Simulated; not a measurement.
Results of a calculation; reference values are marked as such.
The iridium ion Ir20+, 57 electrons, occupied as [Kr] 4d10 4f11.

Level of theory: Dirac Kohn-Sham, PBE, spin-unpolarised, spherical densities, point nucleus; open shells are shared between the two j in proportion to 2j + 1 (a radial shooting solver on a logarithmic mesh with Libxc functionals).

Energy parts (eV):
| part | energy |
|---|---|
| total | -481659.95 |
| kinetic | 549511.99 |
| electron-nucleus | -1179751.27 |
| Hartree | 157559.74 |
| exchange-correlation | -8980.40 |

Orbitals (lengths in bohr, moments of r in powers of bohr; r(max) is where P^2 peaks):
orbital,occ.,eigenvalue (eV),<1/r>,r(max)
1s1/2,2,-76538.32,92.27,0.01081
2s1/2,2,-13799.65,22.58,0.06248
2p1/2,2,-13239.75,22.53,0.04620
2p3/2,4,-11611.27,18.59,0.05335
3s1/2,2,-3613.134,8.296,0.1758
3p1/2,2,-3362.764,8.207,0.1643
3p3/2,4,-3005.507,7.184,0.1789
3d3/2,4,-2588.481,7.079,0.1396
3d5/2,6,-2511.233,6.843,0.1436
4s1/2,2,-1150.713,3.548,0.3954
4p1/2,2,-1044.464,3.444,0.3938
4p3/2,4,-956.7054,3.097,0.4230
4d3/2,4,-782.1006,2.915,0.4152
4d5/2,6,-765.2580,2.836,0.4240
4f5/2,4.71429,-541.4149,2.541,0.3767
4f7/2,6.28571,-537.6029,2.513,0.3805

The highest occupied level is 4f7/2 at -537.60 eV. Summed over all electrons, <r^2> = 7.779 bohr^2, which gives a Langevin (diamagnetic) susceptibility term of -6.16 x 10^-6 cm^3/mol. For comparison, the ionisation energy in NIST's Atomic Spectra Database is 560 eV (theoretical). In exact Kohn-Sham theory the highest level is minus the ionisation energy, but local and semilocal functionals leave it too shallow, through self-interaction and a potential that decays too fast; potentials with the right tail come closer.

Beside tabulated values, note that spin-unpolarised runs miss the spin-polarisation part of the exchange energy of open shells.

Time and hardware: the calculation behind this took 0.12 s of wall time on one thread (processor not recorded).
